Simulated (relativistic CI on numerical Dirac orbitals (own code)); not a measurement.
**Level scheme of Md XCVI**

Method of calculation: Dirac-Coulomb-Breit CI, separate exchange-only KLI orbitals for each configuration, model QED (radiative potential, 1s self-energy scaled to tabulated hydrogen-like ionisation energies), unscaled Slater integrals (own radial code, finite nucleus).

Configuration list (outside the closed core 1s2): 2s2 2p2, 2s 2p3, 2p4, 2s2 2p 3s, 2s2 2p 3p, 2s2 2p 3d, 2p3 3s, 2p3 3p, 2p3 3d, 2s 2p2 3s, 2s 2p2 3p, 2s 2p2 3d, 2s2 2p 4s, 2s2 2p 4p, 2s2 2p 4d, 2s2 2p 4f, 2s2 3s2, 2s2 3s 3p, 2s2 3s 3d, 2s2 2p 5s, 2s2 3p2, 2s2 2p 5p, 2s2 2p 5d, 2s2 2p 5f, 2s2 2p 5g, 2s2 3p 3d, 2s 2p2 4s, 2s 2p 3s2, 2s2 3d2, 2s 2p2 4p, 2s 2p2 4d, 2s 2p2 4f, 2s 2p 3s 3p, 2s 2p 3s 3d, 2s 2p 3p2, 2s 2p 3p 3d. Levels of other configurations are missing.

The lowest level is 2s2 2p2 3P_0, with 67 % of that term; Hund's rules for 2s2 2p2 give 3P with J = 0, in agreement.

```csv
No.,Configuration,Term,J,E (eV),%,Next component (%),Landé g,jj configuration (%)
1,2s2 2p2,3P,0,0.0,67,33 1S,,2p1/2^2 (100)
2,2s2 2p2,3P,1,6405.8,100,,1.440,2p1/2 2p3/2 (100)
3,2s2 2p2,1D,2,6419.7,66,34 3P,1.089,2p1/2 2p3/2 (100)
4,2s 2p3,3P°,2,6927.9,50,23 5S°,1.431,2s 2p3/2 (100)
5,2s 2p3,1P°,1,7067.8,32,29 3D°,1.099,2s 2p3/2 (100)
6,2s2 2p2,3P,2,12901.5,66,34 1D,1.261,2p3/2^2 (99)
7,2s2 2p2,1S,0,13003.5,67,33 3P,,2p3/2^2 (99)
8,2s 2p3,5S°,2,13303.6,51,46 3D°,1.515,2s 2p1/2 2p3/2^2 (100)
9,2s 2p3,3D°,3,13347.4,100,,1.251,2s 2p1/2 2p3/2^2 (100)
10,2s 2p3,3P°,0,13470.6,100,,,2s 2p1/2 2p3/2^2 (100)
11,2s 2p3,3S°,1,13504.2,54,44 3D°,1.279,2s 2p1/2 2p3/2^2 (100)
12,2s 2p3,1D°,2,13505.6,74,21 3D°,1.006,2s 2p1/2 2p3/2^2 (100)
13,2s 2p3,3P°,1,13513.2,65,33 1P°,1.230,2s 2p1/2 2p3/2^2 (100)
14,2p4,3P,2,14057.5,67,33 1D,1.266,2p3/2^2 (99)
15,2p4,1S,0,14161.4,66,34 3P,,2p3/2^2 (99)
16,2s 2p3,3P°,2,19899.0,50,21 5S°,1.412,2s 2p3/2^3 (100)
17,2s 2p3,1P°,1,20038.2,34,27 3D°,1.112,2s 2p3/2^3 (100)
18,2p4,3P,1,20514.1,100,,1.440,2p1/2 2p3/2^3 (100)
19,2p4,1D,2,20528.2,67,33 3P,1.085,2p1/2 2p3/2^3 (100)
20,2s2 2p 3s,3P°,0,22661.6,100,,,2p1/2 3s (100)
21,2s2 2p 3s,3P°,1,22664.6,67,33 1P°,1.259,2p1/2 3s (100)
22,2s2 2p 3p,3D,1,22804.8,74,22 1P,0.591,2p1/2 3p1/2 (100)
23,2s2 2p 3p,3P,0,22898.4,66,33 1S,,2p1/2 3p1/2 (99)
24,2s 2p2 3s,5P,1,23154.6,38,33 3S,1.938,2s 2p1/2^2 3s (100)
25,2s 2p2 3s,3P,0,23225.3,66,32 1S,,2s 2p1/2^2 3s (99)
26,2s 2p2 3p,3P°,1,23315.1,33,19 5D°,1.271,2s 2p1/2^2 3p1/2 (100)
27,2s 2p2 3p,3P°,0,23320.1,54,38 5D°,,2s 2p1/2^2 3p1/2 (100)
28,2s2 2p 3p,3D,2,24738.0,51,33 1D,1.117,2p1/2 3p3/2 (100)
29,2s2 2p 3p,3P,1,24740.3,49,30 3S,1.489,2p1/2 3p3/2 (100)
30,2s2 2p 3d,3F°,2,24829.6,75,20 1D°,0.716,2p1/2 3d3/2 (100)
31,2s2 2p 3d,3D°,1,24858.4,50,33 1P°,0.821,2p1/2 3d3/2 (100)
32,2s 2p2 3p,3P°,2,25228.4,34,16 5P°,1.436,2s 2p1/2^2 3p3/2 (89)
33,2s 2p2 3p,3D°,1,25245.7,29,27 3P°,1.148,2s 2p1/2^2 3p3/2 (100)
34,2s2 2p 3d,3F°,3,25274.9,45,33 1F°,1.070,2p1/2 3d5/2 (100)
35,2s2 2p 3d,3P°,2,25278.6,43,32 3D°,1.295,2p1/2 3d5/2 (89)
36,2s 2p2 3d,3D,1,25327.4,49,32 5F,0.481,2s 2p1/2^2 3d3/2 (100)
37,2s 2p2 3d,3D,2,25331.1,30,17 3F,1.061,2s 2p1/2^2 3d3/2 (100)
38,2s 2p2 3d,3D,3,25758.9,40,15 5D,1.297,2s 2p1/2^2 3d5/2 (100)
39,2s 2p2 3d,3D,2,25781.8,27,24 3F,1.043,2s 2p1/2^2 3d5/2 (100)
40,2p4,3P,0,27078.0,66,34 1S,,2p3/2^4 (100)
41,2s2 2p 3s,3P°,2,29189.2,99,1 2p3 3s 3P°,1.437,2p3/2 3s (99)
42,2s2 2p 3s,1P°,1,29203.9,66,33 3P°,1.089,2p3/2 3s (99)
43,2s2 2p 3p,3D,2,29368.3,48,33 1D,1.107,2p3/2 3p1/2 (98)
44,2s2 2p 3p,3P,1,29369.0,49,28 3S,1.420,2p3/2 3p1/2 (98)
45,2s 2p2 3s,5P,2,29537.5,83,8 3P,1.683,2s 2p1/2 2p3/2 3s (99)
```

Energies count from the lowest computed level; ° marks odd parity. Filled j subshells are mostly left out of the jj labels.

The mean weight of the leading LS term, summed over parents, in these 45 levels is 60 %, and that of the leading jj configuration (from the same eigenvectors) 99 %, so jj coupling describes them better and the LS labels are nominal.

At this charge energies of transitions that change n are usually good to better than 1 %, and those within a shell (Δn = 0) to a few per cent.

LS names give the leading component of a level, which can be under half, so a name can repeat, a term be missing and a line seem to break the LS rules.

Cost: the calculation behind this needed 3.7 s of wall time on one thread (processor not recorded).
